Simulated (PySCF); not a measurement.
A PySCF script (with the pyscf-properties extension) for the NMR shieldings of SMILES FC(CP(NC)C(C)=O)(F)F, C5H9F3NOP, on a GFN2-xTB geometry:

```python
import basis_set_exchange as bse
import numpy as np
from pyscf import gto, dft
from pyscf.prop import nmr

atoms = """
C     1.385799    2.683501    0.206821
N     0.554256    1.600242    0.709143
P    -0.193590    0.559052   -0.398139
C    -1.432002   -0.087412    0.860844
C    -2.377393   -1.057325    0.215636
F    -3.368843   -1.443626    1.035559
F    -1.764065   -2.186204   -0.184810
F    -2.965239   -0.549370   -0.877625
C     0.975696   -0.953371   -0.236206
C     1.177498   -1.771106   -1.461467
O     1.519961   -1.117031    0.824165
H     1.482784    3.439348    0.987422
H     2.388459    2.363487   -0.092023
H     0.891585    3.131247   -0.653975
H     1.027019    1.086513    1.454835
H    -0.924746   -0.573595    1.698429
H    -2.004858    0.767406    1.226654
H     1.464736   -1.110742   -2.279029
H     1.930181   -2.541065   -1.306910
H     0.227613   -2.229270   -1.732361
"""
names = dict.fromkeys(["C", "N", "P", "F", "O", "H"], "pcSseg-1")
basis = {el: gto.basis.parse(bse.get_basis(n, elements=[el], fmt="nwchem")) for el, n in names.items()}
mol = gto.M(atom=atoms, basis=basis, charge=0, verbose=0)
mf = dft.RKS(mol, xc="PBE0")
mf.grids.level = 2
mf.grids.alignment = dft.numint.BLKSIZE   # the property module wants whole blocks of grid points
mf.conv_tol = 1e-9
mf.kernel()

calc = nmr.RKS(mf)   # GIAO
C = mf.mo_coeff
Co = C[:, mf.mo_occ > 0]
resp = mf.gen_response(singlet=True, hermi=2)
def vind(x):   # induced exchange potential for any number of trial vectors
    d = np.einsum("pi,xij,qj->xpq", C, 2 * x.reshape(-1, C.shape[1], Co.shape[1]), Co, optimize=True)
    return np.einsum("xpq,pi,qj->xij", resp(d - d.transpose(0, 2, 1)), C, Co, optimize=True).ravel()
mo1, _ = nmr.rhf.solve_mo1(calc, with_cphf=vind)
sigma = calc.kernel(mo1)
for i, s in enumerate(sigma):   # ppm
    print("%2d %-2s %9.2f" % (i, mol.atom_pure_symbol(i), np.trace(s) / 3))
```

**Question.** What does it print?

**Answer.** 
```
 0 C     150.64
 1 N     234.09
 2 P     308.98
 3 C     139.50
 4 C      52.46
 5 F     243.14
 6 F     248.19
 7 F     244.02
 8 C     -51.57
 9 C     148.70
10 O    -355.55
11 H      28.66
12 H      29.23
13 H      29.09
14 H      29.93
15 H      29.17
16 H      29.24
17 H      28.99
18 H      29.35
19 H      28.71
```

These numbers come from an equivalent density-fitted implementation of the same equations, which agrees with the script to about 0.01 ppm for H and up to a few tenths of a ppm for heavy atoms, so last digits may differ.

Size and cost of the density-fitted run: 239 basis functions, about 2.5 core-minutes.
